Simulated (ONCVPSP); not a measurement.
## Logarithmic derivatives: Al, ONCV

aluminium, optimised norm-conserving Vanderbilt (ONCV), made with ONCVPSP 4.0.1 (PBEsol, scalar-relativistic). Core [He], reference 2s2 2p6 3s1.75 3p1.25. Waves: 2s+3s: rc 1.25 bohr, ncon 3, nbas 7, qcut 8.6 1/bohr, 2 projectors; 2p+3p: rc 0.95 bohr, ncon 4, nbas 9, qcut 14.7 1/bohr, 2 projectors. Local part: polynomial inside 0.75 bohr (lpopt 5, dvloc0 0 Ha). Core correction: Teter function, fcfact 3, rcfact 1.2.

The phase is arctan(r·R′/R) of the radial function R(r), unwrapped; energies in Ha, scanned from -5 to 5 Ha. A pole is an energy at which the radial function vanishes at the test radius. The pseudo phase is shifted by a multiple of π to meet the all-electron one at the reference energy, and phase errors are pseudo minus all-electron; the curves can meet again beyond the range given. Levels narrower than the energy grid can be missing from the lists of poles.

```
channel  radius (bohr)  reference energy (Ha)  poles, all-electron  poles, pseudo  unbroken range about the reference energy with phases within 0.05 rad  phase error 1 Ha above the reference energy (rad)
      s           1.27                  -0.29                -3.64          -3.64                                                        the whole range                                             -0.000
      p           0.96                  -0.11                -1.30          -1.30                                                        the whole range                                             +0.000
```

Phases in the s channel:

```csv
E (Ha),all-electron,pseudo
-4.96,0.811,0.811
-4.72,0.539,0.539
-4.48,-0.062,-0.062
-4.24,-0.865,-0.865
-4.00,-1.301,-1.301
-3.76,-1.505,-1.505
-3.52,-1.619,-1.619
-3.28,-1.695,-1.695
-3.04,-1.752,-1.752
-2.80,-1.798,-1.798
-2.56,-1.840,-1.840
-2.32,-1.879,-1.879
-2.08,-1.917,-1.917
-1.84,-1.957,-1.957
-1.60,-1.999,-2.000
-1.36,-2.046,-2.046
-1.12,-2.099,-2.099
-0.88,-2.159,-2.159
-0.64,-2.230,-2.230
-0.40,-2.316,-2.316
-0.16,-2.420,-2.420
0.08,-2.547,-2.547
0.32,-2.702,-2.702
0.56,-2.887,-2.887
0.80,-3.096,-3.096
1.04,-3.314,-3.314
1.28,-3.524,-3.524
1.52,-3.709,-3.710
1.76,-3.866,-3.866
2.00,-3.994,-3.994
2.24,-4.097,-4.098
2.48,-4.181,-4.182
2.72,-4.250,-4.251
2.96,-4.308,-4.309
3.20,-4.356,-4.357
3.44,-4.397,-4.398
3.68,-4.433,-4.434
3.92,-4.463,-4.465
4.16,-4.490,-4.492
4.40,-4.515,-4.516
4.64,-4.536,-4.538
4.88,-4.556,-4.557
```

Run time: the ONCVPSP run behind this needed 3.6 s of wall time on one thread (processor not recorded).
